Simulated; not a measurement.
Question: Excited configurations of U: one electron is placed in a higher orbital outside [Rn] 5f3 7s2. The ground configuration is [Rn] 5f3 6d1 7s2. Method: Dirac Kohn-Sham, PBE, spin-unpolarised, spherical densities, point nucleus; open shells fill j = l - 1/2 first; computed with a radial shooting solver on a logarithmic mesh with Libxc functionals. Excitation = E - E(ground); binding = E(ion) - E, where the ion is the core of charge +1; n* = 1/sqrt(2 binding) in atomic units, and the quantum defect is n - n*.

| outer orbital | excitation (eV) | binding (eV) | n* | quantum defect | eigenvalue (eV) | <r> (bohr) |
|---|---|---|---|---|---|---|
| 7p1/2 | 1.308 | 4.351 | 1.768 | 5.232 | -2.296 | 5.032 |
| 7d3/2 | 4.131 | 1.528 | 2.984 | 4.016 | -0.723 | 11.19 |
| 7f5/2 | 4.993 | 0.666 | 4.519 | 2.481 | -0.366 | 27.62 |

Estimate the row for 6f5/2.

Answer: excitation (eV) 4.721; binding (eV) 0.938; n* 3.809; quantum defect 2.191; eigenvalue (eV) -0.423; <r> (bohr) 16.50. The Delta-SCF ionisation energy is 5.659 eV (NIST Atomic Spectra Database: 6.194 eV, measured). Self-interaction in the functional shifts the binding energies and quantum defects, so they are the method's values and not measured ones. Spin polarisation and multiplet splitting are left out, so open shells lie too high by an amount that depends on their filling.

Beside tabulated values, note that spin-unpolarised runs miss the spin-polarisation part of the exchange energy of open shells.

Cost: 6 timed runs behind this needed 0.3 to 0.41 s of wall time each (median 0.31 s), on one thread (processor not recorded).
